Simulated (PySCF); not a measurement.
Lowest empty level (eV) of eight silicon and germanium compounds: PBE beside M06-2X, computed with PySCF for isolated molecules in the bases named; differences from unrounded values. The eight are the first of their class met in an unordered collection, after screening for sound electronic states; none was chosen by its value. Each molecule has one DFT geometry for both levels.

```csv
molecule,basis,M06-2X,PBE,difference
"C2H10O2Si2, SMILES C[C@@H](O[SiH3])[SiH2]O",def2-TZVP,0.64,-1.04,-1.68
"C2H8FNSi, SMILES [C@H](C)(N)[SiH2]F",def2-TZVP,1.02,-0.61,-1.63
"C₃H₆FNSi, SMILES NC(F)=C=C[SiH3]",def2-TZVP,0.10,-1.78,-1.88
"C3H7NSi2, SMILES [SiH3]C1=C[SiH2]N=C1",def2-TZVP,-1.34,-3.18,-1.83
"C2H9FOSi2, SMILES C[SiH2]CO[SiH2]F",def2-TZVP,1.21,-0.41,-1.62
"CH₇FOSi₂, SMILES C[Si@H](O[SiH3])F",def2-TZVP,0.87,-0.78,-1.64
"H6O3Si2, SMILES O[Si](O)(O)[SiH3]",def2-TZVP,0.98,-0.61,-1.59
"Si(Cl)(F)2(SeH) (ClF2HSeSi), SMILES F[Si]([SeH])(F)Cl",def2-TZVP,0.09,-1.62,-1.71
```

PBE lies below M06-2X in 8 and above it in 0 of the eight; the mean signed difference is -1.70 and the largest -1.88 eV.
